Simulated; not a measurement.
Reaction (substitution at a C–Si bond): `C[Si]1(Cl)CN1` + `C=C(N)[SiH3]` → `C=C([SiH3])NC` + `Cl[SiH]1CN1`

Program: an electronic-structure code. Geometries: PBE0-D4/def2-TZVP. ΔE: electronic, gas phase. CCSD(T)/CBS is the MP2 limit (def2-TZVPP, def2-QZVPP) plus CCSD(T) − MP2 in def2-TZVPP, frozen cores. DFT in def2-TZVPP. B3LYP here is the variant with VWN-RPA as its local correlation; programs differ in this. One conformer a species, not always the lowest.

Question: Is it downhill or uphill in electronic energy at CCSD(T)/CBS, and by how much? (Best estimate.)

Answer: the program gave: Uphill: ΔE = +0.86 eV.

Question: What do these levels give: PBE-D4, B3LYP, HF/def2-TZVPP, SCS-MP2/def2-TZVPP, CCSD(T)/def2-TZVPP, HF/def2-QZVPP? (An estimate is asked.)

Answer: the program gave: PBE-D4 0.82, B3LYP 0.83, HF/def2-TZVPP 0.82, SCS-MP2/def2-TZVPP 0.82, CCSD(T)/def2-TZVPP 0.83, HF/def2-QZVPP 0.82 eV.

Largest T1 diagnostic among the species: 0.012.

Wall-clock times of runs on species here: CCSD(T)/def2-TZVPP single point (4 runs), 52 s to 4.8 min each. They ran on 2 to 4 threads of various AMD EPYC, Arm Neoverse and Intel Xeon processors. Shared hosts; development build.
